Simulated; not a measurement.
**Reading a saddle point**

A first-order saddle point of CH4BClFN, singlet, PBE0-D4/def2-TZVP, with one imaginary mode of 926i cm⁻¹:

B1  (-1.036, -0.528, 0.720)
Cl2  (-0.244, -2.779, -0.240)
N3  (-0.065, -0.031, 0.045)
C4  (0.655, 1.146, -0.330)
H5  (0.165, -1.353, -0.337)
F6  (-2.042, -0.829, 1.453)
H7  (1.701, 1.059, -0.028)
H8  (0.236, 2.042, 0.132)
H9  (0.628, 1.273, -1.415)
(Å)

Basis: def2-TZVPP and def2-QZVPP; cores frozen in the correlated methods. Extrapolation: Hartree–Fock as exp(−7.88 √X), correlation as X^−2.97.

(1) Which contacts change along the imaginary mode, and what lies on either side? (Judge from chemistry; the calculation decides.)

(2) Which side is lower, and how far does the saddle lie above each? (Judge from chemistry; the value comes from the calculation.)

No T1 diagnostic of these runs exceeds 0.013.

Results:

(1) The calculation gives: The step is CH₄BClFN ([CH3][NH][B]([F])[Cl]) → CH₃BFN ([CH3][N][B][F]) + HCl, with the molecules in contact on both sides. Shortening one way: Cl2–H5; lengthening the same way: B1–Cl2, N3–H5.
```json
{"pair": "Cl2–H5", "one side (Å)": "2.84", "saddle (Å)": "1.49", "other side (Å)": "1.30"}
{"pair": "B1–Cl2", "one side (Å)": "1.77", "saddle (Å)": "2.57", "other side (Å)": "3.66"}
{"pair": "N3–H5", "one side (Å)": "1.01", "saddle (Å)": "1.40", "other side (Å)": "1.99"}
```

(2) By the calculation: The side with B1–Cl2, N3–H5 short is lower by 256.3 kJ/mol; the saddle lies 313.9 kJ/mol above it and 57.6 kJ/mol above the other (CCSD(T) at an estimated basis limit (MP2 extrapolated from triple and quadruple zeta, plus CCSD(T) − MP2 in triple zeta); electronic energies).

Labels in which every atom is bracketed show which atoms are joined, not bond orders.

For scale, one of the runs: CCSD(T)/def2-TZVPP, 222 basis functions (an equivalent command: `dft run in.yaml --threads 4`). Hardware: 4 CPU threads, shared host. Wall time 110 s; peak host memory 3.6 GiB.
